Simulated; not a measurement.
trans-Ti(py)2Br4 (C10H10Br4N2Ti). Total charge 0; singlet. Geometry r2SCAN-D4/def2-SVP.

```xyz
27

Br   -1.901    0.676   -1.403
Br    1.922   -0.546    1.430
Br    1.473    0.052   -1.965
Br   -1.497   -0.183    1.942
C    -0.715   -2.568   -1.655
C    -0.960   -3.906   -1.956
C    -0.852   -4.858   -0.941
C    -0.503   -4.431    0.341
C    -0.278   -3.075    0.563
C     1.614    2.675    0.286
C     1.891    4.017    0.534
C     0.854    4.858    0.939
C    -0.427    4.320    1.078
C    -0.623    2.968    0.807
N    -0.380   -2.157   -0.417
N     0.379    2.157    0.418
Ti   -0.001    0.000    0.001
H    -0.784   -1.790   -2.417
H    -1.230   -4.184   -2.977
H    -1.036   -5.917   -1.147
H    -0.404   -5.133    1.172
H    -0.006   -2.695    1.550
H     2.395    1.980   -0.028
H     2.912    4.385    0.409
H     1.040    5.917    1.143
H    -1.275    4.932    1.393
H    -1.608    2.505    0.898
```

Single mean-field runs in def2-TZVP are fitted with def2-universal-jkfit. The restricted singlet is unstable towards broken spin symmetry in Hartree–Fock (as tested in another run); at HF/STO-3G, PBE-D4/def2-TZVP, r2SCAN-D4/def2-TZVP, PBE0-D4/def2-SVP and others this wasn't settled. Another isomer (singlet) lies 0.03 eV lower at PBE-D4/def2-TZVP; other spin states weren't run for this one.

**Question.** Estimate the orbital energies around the gap (eV) with HF/STO-3G, PBE-D4/def2-TZVP, r2SCAN-D4/def2-TZVP, PBE0-D4/def2-SVP, BHLYP-D4/def2-TZVP.

**Answer.** 
```
orbital  HF/STO-3G  PBE-D4/def2-TZVP  r2SCAN-D4/def2-TZVP  PBE0-D4/def2-SVP  BHLYP-D4/def2-TZVP
 HOMO−5      -7.53             -6.76                -7.05             -7.83               -8.96
 HOMO−4      -7.52             -6.68                -7.00             -7.74               -8.95
 HOMO−3      -6.99             -6.31                -6.60             -7.29               -8.36
 HOMO−2      -6.59             -6.11                -6.43             -7.12               -8.30
 HOMO−1      -6.59             -6.11                -6.43             -7.12               -8.30
   HOMO      -6.35             -5.56                -5.85             -6.57               -7.72
   LUMO       4.44             -4.02                -4.09             -3.26               -2.31
 LUMO+1       4.44             -4.02                -4.09             -3.26               -2.31
 LUMO+2       5.71             -3.74                -3.79             -2.97               -2.01
 LUMO+3       5.73             -2.58                -2.48             -1.63               -0.78
 LUMO+4       6.94             -2.58                -2.48             -1.62               -0.64
 LUMO+5       6.95             -2.14                -2.13             -1.36               -0.64
```

Run times: 5 timed runs behind this (inputs of 27 atoms) took 8 to 24 s of wall time each (median 20 s), on one NVIDIA H100 GPU, with 2 threads of AMD EPYC 7R13. For example: PBE0-D4/def2-SVP single point, 8.6 s; r2SCAN-D4/def2-TZVP single point, 20 s; PBE-D4/def2-TZVP single point, 23 s; BHLYP-D4/def2-TZVP single point, 24 s. Launch command: `dft run in.yaml --threads 2 --pin off --events-out ev --progress --plain --max-ram 32768MiB --backend cuda --devices 0, --max-vram 18GiB`. The times give a sense of scale, and aren't a controlled comparison. The hosts and some GPUs were shared, and the program was a development build.
